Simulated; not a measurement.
Values are calculated unless marked as measured or tabulated.
Np LXXIV, configuration [Ar] 3d2. Level of theory: scalar-relativistic Kohn-Sham, BLYP, spin-polarised, spherical densities, finite nucleus; open shells are filled with parallel spins first (spin-orbit coupling, left out, can overturn this in heavy ions); Fermi nuclear charge, rms radius 5.7436 fm (a radial shooting solver on a logarithmic mesh with Libxc functionals).

Unscreened Slater integrals over Kohn-Sham orbitals (cm^-1). They are taken over the spin-up orbitals.

integral     value
F0(3d,3d)  1577400
F2(3d,3d)   817420
F4(3d,3d)   529350
F0(3d,3p)  1466300
F2(3d,3p)   702410
G1(3d,3p)   743400
G3(3d,3p)   500210
F0(3d,3s)  1478800
G2(3d,3s)   608020
F0(3d,2p)  1991500
F2(3d,2p)   609080
G1(3d,2p)   578470
G3(3d,2p)   333070
F0(3p,3p)  1404300
F2(3p,3p)   697920
F0(3p,3s)  1411500
G1(3p,3s)   918490
F0(3p,2p)  1863500
F2(3p,2p)   480210
G0(3p,2p)   195180
G2(3p,2p)   215540
F0(3s,3s)  1422200
F0(3s,2p)  1855600
G1(3s,2p)   197480
F0(2p,2p)  3829800
F2(2p,2p)  1798000

Derived for the open shells (J is the average intra-shell exchange parameter used in DFT+U). 3d: Racah B = F2/49 - 5 F4/441 = 10680 cm^-1, C = 35 F4/441 = 42010 cm^-1, C/B = 3.93, F4/F2 = 0.648, J = (F2 + F4)/14 = 96200 cm^-1.

The calculation behind this needed 0.1 s of wall time on one thread (processor not recorded).
